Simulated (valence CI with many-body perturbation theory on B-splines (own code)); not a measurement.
**Ac⁷⁶⁺: electric-dipole lines**

Level of theory: valence CI with perturbative core correlation (CI+MBPT): three valence electrons over a frozen Dirac-Fock core [Ne], a basis of 11 s, 11 p, 9 d, 7 f, 5 g, 2 h, 1 i functions for each j, with the one-electron correlation potential Σ1, the two-electron term Σ2, the three-electron term Σ3, Breit, model QED; selected CI, second order for the rest (own B-spline code, finite nucleus).

The last digits are not significant, and no measured levels were compared; by estimate large intervals hold to a few tenths of a per cent, small ones and those within an open d or f shell to about a per cent.

Lines 201 to 250 of 258 in falling wavelength, among levels below 2857.9 eV, chosen from the strongest by gf and those to the six lowest levels. Wavelengths and rates use the calculated energies. Electric multipoles are in the length gauge, E1 and E2 with the static RPA response of the core. Weak lines are less certain than strong ones. Lines between different terms over intervals too small for the method are left out, as are lines whose strength nearly cancels. The highest levels of a list are the least certain.

Levels are named by their leading jj configuration (3d3/2^4 stands for four electrons in 3d with j = 3/2), which in mixed levels can hold well under half, so a name can repeat and another be missing. Letters in brackets count levels of one name in rising energy.

```csv
λ vac (nm),Upper,Lower,A (s⁻¹),S (a.u.) with core polarisation,S without
0.9962,(3s 3p3/2 3d3/2) J=5/2 [b],(3s 3p1/2 3p3/2) J=3/2 [a],1.06e+11,3.10e-04,3.14e-04
0.9888,(3s 3p3/2 3d3/2) J=1/2 [c],(3s 3p1/2 3p3/2) J=3/2 [a],1.75e+10,1.67e-05,1.69e-05
0.9318,(3s 3p3/2 3d5/2) J=5/2 [a],(3s 3p1/2 3p3/2) J=3/2 [b],1.00e+11,2.40e-04,2.43e-04
0.9212,(3s 3p3/2 3d5/2) J=3/2 [a],(3s 3p1/2 3p3/2) J=3/2 [b],1.90e+11,2.93e-04,2.97e-04
0.9162,(3s 3p3/2 3d5/2) J=5/2 [a],(3s 3p1/2 3p3/2) J=5/2,2.38e+11,5.41e-04,5.48e-04
0.9097,(3s 3p3/2 3d5/2) J=7/2 [a],(3s 3p1/2 3p3/2) J=5/2,1.73e+11,5.13e-04,5.20e-04
0.9059,(3s 3p3/2 3d5/2) J=3/2 [a],(3s 3p1/2 3p3/2) J=5/2,2.04e+09,3.00e-06,3.04e-06
0.9041,(3s 3p1/2 3d5/2) J=3/2,(3s 3p1/2^2) J=1/2,6.48e+11,9.46e-04,9.58e-04
0.9012,(3s 3p3/2 3d5/2) J=1/2,(3s 3p1/2 3p3/2) J=3/2 [b],1.92e+11,1.39e-04,1.41e-04
0.9004,(3s 3p3/2 3d5/2) J=5/2 [a],(3s 3p1/2 3p3/2) J=3/2 [a],3.36e+09,7.25e-06,7.34e-06
0.8926,(3s 3p3/2 3d5/2) J=7/2 [b],(3s 3p1/2 3p3/2) J=5/2,1.30e+11,3.64e-04,3.68e-04
0.8915,(3s 3p3/2 3d5/2) J=3/2 [b],(3s 3p1/2 3p3/2) J=3/2 [b],1.81e+08,2.54e-07,2.57e-07
0.8904,(3s 3p3/2 3d5/2) J=3/2 [a],(3s 3p1/2 3p3/2) J=3/2 [a],9.73e+10,1.36e-04,1.37e-04
0.8901,(3s 3p3/2 3d5/2) J=5/2 [b],(3s 3p1/2 3p3/2) J=3/2 [b],1.35e+11,2.82e-04,2.86e-04
0.8772,(3s 3p3/2 3d5/2) J=3/2 [b],(3s 3p1/2 3p3/2) J=5/2,1.10e+11,1.47e-04,1.49e-04
0.8758,(3s 3p3/2 3d5/2) J=5/2 [b],(3s 3p1/2 3p3/2) J=5/2,5.11e+10,1.02e-04,1.03e-04
0.8717,(3s 3p3/2 3d5/2) J=1/2,(3s 3p1/2 3p3/2) J=3/2 [a],5.96e+08,3.90e-07,3.96e-07
0.8627,(3s 3p3/2 3d5/2) J=3/2 [b],(3s 3p1/2 3p3/2) J=3/2 [a],3.79e+09,4.81e-06,4.87e-06
0.8614,(3s 3p3/2 3d5/2) J=5/2 [b],(3s 3p1/2 3p3/2) J=3/2 [a],3.45e+10,6.53e-05,6.61e-05
0.7806,(3p1/2 3p3/2 3d3/2) J=5/2 [a],(3s^2 3p3/2) J=3/2,9.66e+08,1.36e-06,1.38e-06
0.7653,(3p1/2 3d3/2^2) J=5/2,(3s 3p1/2 3p3/2) J=3/2 [b],5.92e+09,7.86e-06,7.98e-06
0.7635,(3p1/2^2 3d3/2) J=3/2,(3s^2 3p1/2) J=1/2,1.99e+09,1.75e-06,1.78e-06
0.7577,(3p1/2 3p3/2 3d3/2) J=3/2 [b],(3s^2 3p3/2) J=3/2,2.61e+08,2.24e-07,2.31e-07
0.7567,(3p1/2 3p3/2 3d3/2) J=5/2 [b],(3s^2 3p3/2) J=3/2,4.11e+09,5.28e-06,5.37e-06
0.7548,(3p1/2 3d3/2^2) J=5/2,(3s 3p1/2 3p3/2) J=5/2,1.29e+09,1.64e-06,1.66e-06
0.7544,(3p1/2 3p3/2 3d3/2) J=1/2 [b],(3s^2 3p3/2) J=3/2,2.27e+08,9.64e-08,1.00e-07
0.7440,(3s 3d3/2^2) J=3/2,(3s^2 3p3/2) J=3/2,5.01e+08,4.07e-07,4.14e-07
0.7440,(3p1/2 3d3/2^2) J=5/2,(3s 3p1/2 3p3/2) J=3/2 [a],6.07e+08,7.40e-07,7.51e-07
0.7395,(3p1/2 3d3/2^2) J=3/2,(3s 3p1/2 3p3/2) J=3/2 [b],2.23e+09,1.78e-06,1.81e-06
0.7357,(3s 3d3/2^2) J=5/2,(3s^2 3p3/2) J=3/2,5.30e+09,6.26e-06,6.34e-06
0.7296,(3p1/2 3d3/2^2) J=3/2,(3s 3p1/2 3p3/2) J=5/2,1.26e+08,9.69e-08,9.81e-08
0.7195,(3p1/2 3d3/2^2) J=3/2,(3s 3p1/2 3p3/2) J=3/2 [a],3.59e+08,2.64e-07,2.67e-07
0.6737,(3p1/2 3p3/2 3d5/2) J=1/2,(3s^2 3p3/2) J=3/2,1.41e+08,4.25e-08,4.31e-08
0.6700,(3s 3d3/2 3d5/2) J=5/2 [a],(3s^2 3p3/2) J=3/2,2.64e+08,2.35e-07,2.39e-07
0.6587,(3s 3d3/2 3d5/2) J=5/2 [b],(3s^2 3p3/2) J=3/2,8.02e+08,6.78e-07,6.89e-07
0.6556,(3s 3d3/2 3d5/2) J=3/2 [b],(3s^2 3p3/2) J=3/2,1.36e+09,7.56e-07,7.66e-07
0.6518,(3s 3d3/2 3d5/2) J=1/2,(3s^2 3p3/2) J=3/2,4.89e+09,1.34e-06,1.35e-06
0.6157,(3p1/2 3p3/2^2) J=3/2,(3s 3p1/2^2) J=1/2,1.33e+09,6.12e-07,6.18e-07
0.6098,(3s 3p3/2 3d3/2) J=1/2 [a],(3s 3p1/2^2) J=1/2,4.74e+09,1.06e-06,1.07e-06
0.6088,(3s 3p3/2 3d3/2) J=3/2 [a],(3s 3p1/2^2) J=1/2,2.94e+09,1.31e-06,1.33e-06
0.6087,(3s 3p3/2^2) J=1/2,(3s^2 3p1/2) J=1/2,1.45e+10,3.22e-06,3.25e-06
0.6076,(3s 3p3/2 3d3/2) J=1/2 [b],(3s 3p1/2^2) J=1/2,1.06e+10,2.34e-06,2.37e-06
0.6060,(3s 3p3/2^2) J=3/2,(3s^2 3p1/2) J=1/2,5.85e+09,2.57e-06,2.60e-06
0.5950,(3s 3p3/2 3d3/2) J=3/2 [b],(3s 3p1/2^2) J=1/2,1.16e+09,4.83e-07,4.90e-07
0.5885,(3s 3p3/2 3d3/2) J=1/2 [c],(3s 3p1/2^2) J=1/2,1.60e+08,3.23e-08,3.23e-08
0.5522,(3s 3p3/2 3d5/2) J=3/2 [a],(3s 3p1/2^2) J=1/2,1.47e+09,4.89e-07,4.97e-07
0.5450,(3s 3p3/2 3d5/2) J=1/2,(3s 3p1/2^2) J=1/2,5.83e+09,9.31e-07,9.46e-07
0.5415,(3s 3p3/2 3d5/2) J=3/2 [b],(3s 3p1/2^2) J=1/2,2.73e+09,8.57e-07,8.72e-07
0.4974,(3p1/2 3p3/2 3d3/2) J=3/2 [a],(3s^2 3p1/2) J=1/2,8.56e+08,2.08e-07,2.11e-07
0.4967,(3p1/2 3p3/2 3d3/2) J=1/2 [a],(3s^2 3p1/2) J=1/2,4.50e+08,5.45e-08,5.51e-08
```

Time and hardware: the calculation behind this took 65 s on one thread of Intel Xeon 6975P-C (Granite Rapids). The host was shared with other jobs, which can slow a run.
